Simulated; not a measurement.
Reactions of `CBCO`.

Calculated with an electronic-structure code (gas phase, PBE0-D4/def2-TZVP geometries, no zero-point term in ΔE). CBS: MP2 limit from def2 TZ/QZ plus the TZ coupled-cluster correction, frozen cores. This one scheme is used for every species. Open shells (•) are unrestricted, without spin–orbit coupling. For Ga outer-core shells are correlated without core-valence functions, which leaves a few kJ/mol of doubt a bond. Scalar relativity is left out up to krypton. Each species was taken in one conformer, which may not be the lowest. Close contacts that the SMILES don't draw, and that count in the energies: O···B 1.68 Å in `BCO`.

```
                                                  reaction  CCSD(T)/CBS(def2) (eV)
                   `CBCO` + `O[SiH3]` → `OCBO[SiH3]` + CH₄                   -1.43
      `CBCO` + `O[SiH2][SiH3]` → `CBO[SiH2][SiH3]` + CH₃OH                   -1.44
                           `CBCO` + `BCl` → `OCBCl` + `BC`                   -0.04
                          `CBCO` + `OCO` → `CBOCO` + CH₃OH                       ?
                                           `CBCO` → `CBOC`                   -1.55
                              `CBCO` + HCl → `OCBCl` + CH₄                       ?
                             `CBCO` → `[CH2]BC`• + `[OH]`•                    3.85
                               `CBCO` + H₂O → `OBCO` + CH₄                   -1.49
                 `CBCO` + `BCN=C=C` → `BC(C)N=C=C` + `BCO`                       ?
`CBCO` + `[NH2][GaH][OH]` → `C[BH][Ga]([NH2])[OH]` + CH₃OH                    0.15
```

(1) Fill in the missing values. (Best estimate.)

Largest T1 diagnostic: 0.014, for `[NH2][GaH][OH]`.

## Answers

(1) The program gave: `CBCO` + `OCO` → `CBOCO` + CH₃OH: -1.45 eV; `CBCO` + HCl → `OCBCl` + CH₄: -1.05 eV; `CBCO` + `BCN=C=C` → `BC(C)N=C=C` + `BCO`: +0.50 eV.

Wall times of runs on species here (2 to 14 atoms): PBE0-D4/def2-TZVP relaxation (23 runs), 0.65 s to 3.9 min each on 2 to 4 threads, plus one NVIDIA H100 GPU for one of the runs; PBE0-D4/def2-TZVP vibrational analysis (20 runs), 0.8 s to 4.1 min each on 2 to 4 threads, plus one NVIDIA H100 GPU for one of the runs. They ran on various AMD EPYC and Arm Neoverse processors (where recorded). Some hosts and some GPUs were shared, and the program was a development build.
